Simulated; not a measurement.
Fr11+, configuration [Xe] 4f14 5d(3/2: 4, 5/2: 4).

Calculated with a radial shooting solver on a logarithmic mesh with Libxc functionals: Dirac Kohn-Sham, relativistic LDA (MacDonald-Vosko exchange, VWN5 correlation), spin-unpolarised, spherical densities, finite nucleus; Fermi nuclear charge, rms radius 5.6951 fm.

Energy parts (eV):
part                       energy
total                  -658991.40
kinetic                 781099.02
electron-nucleus      -1667329.35
Hartree                 236995.91
exchange-correlation     -9756.97

Orbitals (lengths in bohr, moments of r in powers of bohr):
orbital  occ.  eigenvalue (eV)      <r^2>
1s1/2       2        -100509.5  0.0003087
2s1/2       2        -18530.94   0.004585
2p1/2       2        -17864.27   0.003192
2p3/2       4        -14998.49   0.004361
3s1/2       2        -4701.855    0.02961
3p1/2       2        -4395.164    0.02672
3p3/2       4        -3743.968    0.03291
3d3/2       4        -3242.121    0.02485
3d5/2       6        -3105.496    0.02651
4s1/2       2        -1264.600     0.1393
4p1/2       2        -1128.051     0.1398
4p3/2       4        -962.6870     0.1689
4d3/2       4        -740.3314     0.1710
4d5/2       6        -709.3309     0.1806
4f5/2       6        -417.1400     0.1821
4f7/2       8        -409.4717     0.1871
5s1/2       2        -383.7891     0.6169
5p1/2       2        -332.5429     0.6764
5p3/2       4        -295.0945     0.8104
5d3/2       4        -218.5802      1.025
5d5/2       4        -212.8038      1.076

The highest occupied level is 5d5/2 at -212.80 eV. The density falls to 0.001 e/bohr^3 at r = 2.24 bohr. For comparison, the ionisation energy in NIST's Atomic Spectra Database is 222 eV (theoretical). In exact Kohn-Sham theory the highest level is minus the ionisation energy, but local and semilocal functionals leave it too shallow, through self-interaction and a potential that decays too fast; potentials with the right tail come closer. The electron density at the nucleus is 4.017e+06 e/bohr^3. Summed over all electrons, <r^2> = 20.36 bohr^2, which gives a Langevin (diamagnetic) susceptibility term of -16.1 x 10^-6 cm^3/mol.

Beside tabulated values, note that spin-unpolarised runs miss the spin-polarisation part of the exchange energy of open shells.

Timing: the calculation behind this took 0.21 s of wall time on one thread (processor not recorded).
